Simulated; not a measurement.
Basis-set extrapolation for `Fc1c(F)c(F)c(F)c(F)c1F` (PBE0-D4/def2-TZVP geometry, frozen core). Multiplicity 1, RHF reference.

```tsv
	def2-TZVPP	def2-QZVPP
HF	-824.109155	-824.143866
MP2 correlation	-2.373547	-2.576413
CCSD(T) correlation	-2.470895	not run
```

Energies in hartree. Use E(X) = E(∞) + A·exp(−7.88·√X) for Hartree–Fock and E(X) = E(∞) + B·X^(−2.97) for correlation, with X = 3 and 4, and add CCSD(T) minus MP2 of the smaller set to the MP2 limit.

Problem. What is the CCSD(T) energy at the basis-set limit?

Solution. HF limit: -824.143866 + (-0.034711) × 0.13774 = -824.14865. MP2 limit: -2.576413 + (-0.202866) × 0.74074 = -2.72668. Higher-order term: -2.470895 − (-2.373547) = -0.09735. Total: -826.97268 hartree, 246.4 kcal/mol below CCSD(T)/def2-TZVPP.

Wall time of a run on this molecule: PBE0-D4/def2-TZVP vibrational analysis, 2.8 min. It ran on one NVIDIA H100 GPU, with 2 threads of AMD EPYC 7R13. Shared host and GPU; development build.
